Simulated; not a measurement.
Program: an electronic-structure code.

Input:

```yaml
crystal:
  periodic: [false, false, false]
  atoms:
    - { symbol: "N", position_ang: [-1.476765, 0.319328, -0.908904] }
    - { symbol: Al, position_ang: [0.008542, -0.005336, 0.000404] }
    - { symbol: "N", position_ang: [0.540967, -1.674808, 0.26026] }
    - { symbol: "N", position_ang: [0.961113, 1.339929, 0.649216] }
    - { symbol: H, position_ang: [-1.803628, 1.223514, -1.173488] }
    - { symbol: H, position_ang: [-2.115299, -0.374026, -1.234481] }
    - { symbol: H, position_ang: [1.312883, -1.951179, 0.827892] }
    - { symbol: H, position_ang: [0.114767, -2.483334, -0.138502] }
    - { symbol: H, position_ang: [0.692343, 2.299954, 0.623353] }
    - { symbol: H, position_ang: [1.848077, 1.254556, 1.097151] }
basis:
  gaussian: { orbitals: def2-mTZVP }
hamiltonian:
  xc: hf
neb:
  order_check: false
  images: 9
  f_tol: 0.05
  max_iterations: 8
  final_atoms:
    - { symbol: "N", position_ang: [-1.47742134, 0.31905229, -0.90938051] }
    - { symbol: Al, position_ang: [0.00804423, -0.00470156, -5.902e-05] }
    - { symbol: "N", position_ang: [0.54887742, -1.67338867, 0.24767484] }
    - { symbol: "N", position_ang: [0.95288724, 1.33918307, 0.66285619] }
    - { symbol: H, position_ang: [-2.07763487, -0.37606045, -1.29789405] }
    - { symbol: H, position_ang: [-1.84353173, 1.22418007, -1.11184871] }
    - { symbol: H, position_ang: [1.35877999, -1.94578029, 0.76161391] }
    - { symbol: H, position_ang: [0.09206278, -2.48564614, -0.10706575] }
    - { symbol: H, position_ang: [0.71215742, 2.3041365, 0.59071771] }
    - { symbol: H, position_ang: [1.80877887, 1.24762319, 1.16628639] }
  initial_path: idpp
  relax_end_points: true
```

Command:

```bash
$ dft run input.yaml --threads 2 --pin off --max-ram 3072MiB --backend cpu --events-out ev --progress --plain --runs-dir out
```

Question: What does the program answer?

Answer: The program refused the input.

```
Error: invalid value for `basis.gaussian`: such a run doesn't read neb.relax_end_points; remove what it names
```

Run time: the run behind this (10 atoms in its input) lasted 0.02 s of wall time on 2 threads of AMD EPYC 9R45 (Zen 5). The host was shared, so the time is rough. The program was a development build.
